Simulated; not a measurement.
Reactions of C$_{2}$H$_{7}$NOSn, SMILES `N=C(O)[CH2][SnH3]`.

Calculated with an electronic-structure code (gas phase, PBE0-D4/def2-TZVP geometries, no zero-point term in ΔE). CCSD(T)/CBS adds triple-zeta CCSD(T) − MP2 to the extrapolated MP2 energy (def2 sets, frozen cores). This one scheme is used for every species. def2 core potentials past Kr. For Sn outer-core shells are correlated without core-valence functions, which leaves a few kJ/mol of doubt a bond. One conformer a species, not always the lowest.

```tsv
reaction	MP2/CBS(def2) (kJ/mol)
`N=C(O)[CH2][SnH3]` + `C#CC(C)OC` → `C#C[CH](C)[SnH3]` + `COCC(=N)O`	12
`N=C(O)[CH2][SnH3]` + H–F → `N=C(O)F` + `[CH3][SnH3]`	45
`N=C(O)[CH2][SnH3]` + `NBF` → `FBN[CH2][SnH3]` + `N=CO`	78
`N=C(O)[CH2][SnH3]` + H₂S → `[SH][SnH3]` + `CC(=N)O`	-72
`N=C(O)[CH2][SnH3]` + `C=C[O][AlH][OH]` → `C=C[O][AlH][SnH3]` + `N=C(O)CO`	197
`N=C(O)[CH2][SnH3]` + CH₃OH → `[SnH4]` + `COCC(=N)O`	76
`N=C(O)[CH2][SnH3]` + NH₃ → `N[CH2][SnH3]` + `N=CO`	90
`N=C(O)[CH2][SnH3]` + `NCF` → `FC[NH][SnH3]` + `CC(=N)O`	-5
`N=C(O)[CH2][SnH3]` + `CCBO` → `CC[BH][SnH3]` + `N=C(O)CO`	243
`N=C(O)[CH2][SnH3]` + `OCF` → `FC[O][SnH3]` + `CC(=N)O`	-35
```

**Question.** Give the CCSD(T)/CBS values in the same order. (An estimate is asked.)

**Answer.** The calculation gave: 13, 36, 73, -72, 181, 65, 85, -7, 231, -38 kJ/mol.

Largest T1 diagnostic: 0.014, for `C=C[O][AlH][SnH3]`.

Wall times of runs on species here (2 to 14 atoms): PBE0-D4/def2-TZVP relaxation (26 runs), 0.6 to 98 s each on 2 to 4 threads, plus one NVIDIA H100 GPU for 2 of the runs; PBE0-D4/def2-TZVP vibrational analysis (19 runs), 1.2 s to 4 min each on 2 to 4 threads. They ran on various AMD EPYC, Arm Neoverse and Intel Xeon processors (where recorded). Some hosts and some GPUs were shared, so the times are rough. The program was a development build.
